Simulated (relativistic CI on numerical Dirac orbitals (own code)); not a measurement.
## Calculated levels, Db¹⁰⁴⁺

Method of calculation: Dirac equation for one electron, model QED (radiative potential, 1s self-energy scaled to tabulated hydrogen-like ionisation energies) (own radial code, finite nucleus).

CI space: 1s, 2s, 2p, 3s, 3p, 3d, 4s, 4p, 4d, 4f, 5s, 5p, 5d, 5f, 5g, 6s, 6p, 6d. Levels of other configurations are missing.

The lowest level is 1s ²S1/2, with 100 % of that term; Hund's rules for 1s give ²S with J = 1/2, in agreement.

| No. | Configuration | Term | J | E (Ry) | % | Landé g |
| --- | --- | --- | --- | --- | --- | --- |
| 1 | 1s | ²S | 1/2 | 0.0 | 100 | 1.531 |
| 2 | 2p | ²P° | 1/2 | 9818.8 | 100 | 0.541 |
| 3 | 2s | ²S | 1/2 | 9833.6 | 100 | 1.878 |
| 4 | 2p | ²P° | 3/2 | 10471.8 | 100 | 1.253 |
| 5 | 3p | ²P° | 1/2 | 11851.3 | 100 | 0.613 |
| 6 | 3s | ²S | 1/2 | 11855.6 | 100 | 1.950 |
| 7 | 3d | ²D | 3/2 | 12045.6 | 100 | 0.763 |
| 8 | 3p | ²P° | 3/2 | 12046.1 | 100 | 1.297 |
| 9 | 3d | ²D | 5/2 | 12090.2 | 100 | 1.166 |
| 10 | 4p | ²P° | 1/2 | 12532.0 | 100 | 0.637 |
| 11 | 4s | ²S | 1/2 | 12533.7 | 100 | 1.974 |
| 12 | 4d | ²D | 3/2 | 12612.4 | 100 | 0.779 |
| 13 | 4p | ²P° | 3/2 | 12612.6 | 100 | 1.314 |
| 14 | 4f | ²F° | 5/2 | 12631.4 | 100 | 0.838 |
| 15 | 4d | ²D | 5/2 | 12631.5 | 100 | 1.181 |
| 16 | 4f | ²F° | 7/2 | 12640.3 | 100 | 1.124 |
| 17 | 5p | ²P° | 1/2 | 12834.7 | 100 | 0.648 |
| 18 | 5s | ²S | 1/2 | 12835.6 | 100 | 1.984 |
| 19 | 5d | ²D | 3/2 | 12875.2 | 100 | 0.786 |
| 20 | 5p | ²P° | 3/2 | 12875.3 | 100 | 1.321 |
| 21 | 5f | ²F° | 5/2 | 12884.9 | 100 | 0.844 |
| 22 | 5d | ²D | 5/2 | 12885.0 | 100 | 1.188 |
| 23 | 5g | ²G | 7/2 | 12889.5 | 100 | 0.877 |
| 24 | 5f | ²F° | 7/2 | 12889.5 | 100 | 1.131 |
| 25 | 5g | ²G | 9/2 | 12892.2 | 100 | 1.099 |
| 26 | 6p | ²P° | 1/2 | 12994.4 | 100 | 0.654 |
| 27 | 6s | ²S | 1/2 | 12994.8 | 100 | 1.990 |
| 28 | 6d | ²D | 3/2 | 13017.4 | 100 | 0.790 |
| 29 | 6p | ²P° | 3/2 | 13017.5 | 100 | 1.325 |
| 30 | 6d | ²D | 5/2 | 13023.1 | 100 | 1.192 |

Energies count from the lowest computed level; ° marks odd parity.

Time and hardware: a run of the calculation behind this took 1.5 s of wall time on one thread (processor not recorded).
